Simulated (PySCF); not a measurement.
H4BeSeSi, singlet, geometry from GFN2-xTB (such geometries of metal compounds can be far from the true shape).

Input for PySCF:
```python
from pyscf import gto, scf, dft, solvent

mol = gto.Mole()
mol.atom = '''
    Be   -0.027159   -0.341809    0.472190
    Se    0.332813    0.889806   -1.079655
    H     1.647515    1.425212   -1.080982
    Si   -0.722627   -1.711427    2.028974
    H    -1.626870   -2.792777    1.619035
    H    -1.452589   -1.112207    3.152609
    H     0.341722   -2.446407    2.723205
'''
mol.basis = 'def2-svp'
mol.charge = 0
mol.spin = 0
mol.verbose = 4
mol.build()

mf = dft.RKS(mol)
mf.xc = 'pbe'
mf = mf.PCM()
mf.with_solvent.method = 'IEF-PCM'
mf.with_solvent.eps = 19.264
mf.kernel()
```

### Question
What does this run give for the Mulliken (on the basis functions themselves) charges in atom order, total energy, HOMO energy, dipole moment, number of basis functions?

### Answer

- Mulliken (on the basis functions themselves) charges in atom order = Be1 0.24, Se2 -0.22, H3 0.11, Si4 0.06, H5 -0.06, H6 -0.06, H7 -0.06
- total energy = -2707.2550 Eh
- HOMO energy = -6.11 eV
- dipole moment = 1.95 D
- number of basis functions = 79

### Question
Roughly what does it cost on one core?

### Answer
very roughly 20 core-seconds.
